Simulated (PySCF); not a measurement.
# ²⁹Si chemical shifts

Non-relativistic, in vacuum, fast rotation and ring inversion assumed for equivalent nuclei, one computed conformer. σ from GIAO-PBE0/pcSseg-1; GFN2-xTB geometry; PySCF.

Shieldings were converted by a linear fit to measured shifts: ²⁹Si: δ = 279.94 − 0.822σ (rms 8.9 ppm, 72 shifts, 25.8 ppm with the 6 outliers that the fit left out vs TMS, solution or neat liquid). A few per cent of atoms miss by over 2 rms, more outside the fitted compound classes.

Q: Give the ²⁹Si shifts of `C=CC[Si@H](N)[SiH3]`, `N[Si@@H]([SiH3])C1CC1`, `CN[Si@H](S[SiH3])N(C)C`, `C=C[Si@@H]1O[SiH2][SiH2][SiH2]1`, `C[SiH2]C[SiH2]CCl`, `CC(C)[SiH2]S[SiH](N)N`.

A: 
```
                                                  compound                                               environment  δ (ppm)
            [CH2:1]=[CH:2][CH2:3][Si@H:4]([NH2:5])[SiH3:6]                        Si4: silicon bonded to C, N, Si, H    -35.9
            [CH2:1]=[CH:2][CH2:3][Si@H:4]([NH2:5])[SiH3:6]                            Si6: silicon bonded to Si, 3 H   -106.2
          [NH2:1][Si@@H:2]([SiH3:3])[CH:4]1[CH2:5][CH2:6]1                        Si2: silicon bonded to C, N, Si, H    -31.7
          [NH2:1][Si@@H:2]([SiH3:3])[CH:4]1[CH2:5][CH2:6]1                            Si3: silicon bonded to Si, 3 H   -105.9
 [CH3:1][NH:2][Si@H:3]([S:4][SiH3:5])[N:6]([CH3:7])[CH3:8]                          Si3: silicon bonded to 2 N, S, H    -24.7
 [CH3:1][NH:2][Si@H:3]([S:4][SiH3:5])[N:6]([CH3:7])[CH3:8]                             Si5: silicon bonded to S, 3 H    -57.0
    [CH2:1]=[CH:2][Si@@H:3]1[O:4][SiH2:5][SiH2:6][SiH2:7]1  Si3: silicon bonded to C, O, Si, H, in a 5-membered ring    -13.7
    [CH2:1]=[CH:2][Si@@H:3]1[O:4][SiH2:5][SiH2:6][SiH2:7]1   Si5: silicon bonded to O, Si, 2 H, in a 5-membered ring    -21.6
    [CH2:1]=[CH:2][Si@@H:3]1[O:4][SiH2:5][SiH2:6][SiH2:7]1    Si6: silicon bonded to 2 Si, 2 H, in a 5-membered ring   -109.4
    [CH2:1]=[CH:2][Si@@H:3]1[O:4][SiH2:5][SiH2:6][SiH2:7]1    Si7: silicon bonded to 2 Si, 2 H, in a 5-membered ring   -111.3
               [CH3:1][SiH2:2][CH2:3][SiH2:4][CH2:5][Cl:6]                           Si4: silicon bonded to 2 C, 2 H    -38.9
               [CH3:1][SiH2:2][CH2:3][SiH2:4][CH2:5][Cl:6]                           Si2: silicon bonded to 2 C, 2 H    -42.7
[CH3:1][CH:2]([CH3:3])[SiH2:4][S:5][SiH:6]([NH2:7])[NH2:8]                          Si6: silicon bonded to 2 N, S, H    -19.4
[CH3:1][CH:2]([CH3:3])[SiH2:4][S:5][SiH:6]([NH2:7])[NH2:8]                          Si4: silicon bonded to C, S, 2 H    -26.3
```

Timing: 6 timed runs behind this (PBE0/pcSseg-1 NMR shielding; inputs of 17 to 22 atoms) took 31 s to 2.5 min of wall time each (median 60 s), on one thread of various Arm Neoverse and Intel Xeon processors (where recorded). Some hosts were shared with other jobs.
